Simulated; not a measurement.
Fractional charge and spin in the 7s shell of thorium: the spin-up occupation runs from 0 to 1 and the spin-down occupation from 0 to 1; the fullest corner is Th, [Rn] 6d(up 1, down 1) 7s(up 1, down 1). Method: scalar-relativistic Kohn-Sham, PBE, spin-polarised, spherical densities, finite nucleus; Fermi nuclear charge, rms radius of each element as measured or else 0.836 A^(1/3) + 0.57 fm; computed with a radial shooting solver on a logarithmic mesh with Libxc functionals. Energy (eV) minus the two flat planes that join the four corners (they meet along the diagonal where the two added fractions sum to one electron); zero is where a piecewise linear energy would lie.

| down \ up | 0 | 0.25 | 0.5 | 0.75 | 1 |
|---|---|---|---|---|---|
| 0 | 0.000 | -0.493 | -0.654 | -0.488 | 0.000 |
| 0.25 | -0.493 | -0.612 | -0.406 | 0.119 | -0.444 |
| 0.5 | -0.654 | -0.406 | 0.160 | -0.367 | -0.588 |
| 0.75 | -0.488 | 0.119 | -0.367 | -0.551 | -0.437 |
| 1 | 0.000 | -0.444 | -0.588 | -0.437 | 0.000 |

Corners above the fullest one (they belong to Th+ and the next ion): (up 1, down 0) 6.719 eV, (up 0, down 1) 6.719 eV, (up 0, down 0) 19.050 eV. With half an added electron in each spin the energy lies 0.160 eV from the planes, and with half an added electron in spin up alone -0.654 eV. The planes are only a guide here: the flat-plane condition holds for ground states with one frontier orbital, while this shell lies below other occupied shells, so the corners above the fullest one are inner-hole states and not the ground states of those ions.

Run times: 15 timed runs behind this needed 0.41 to 0.44 s of wall time each (median 0.43 s), on one thread of Arm Neoverse N1. The hosts were shared with other jobs, which can slow a run.
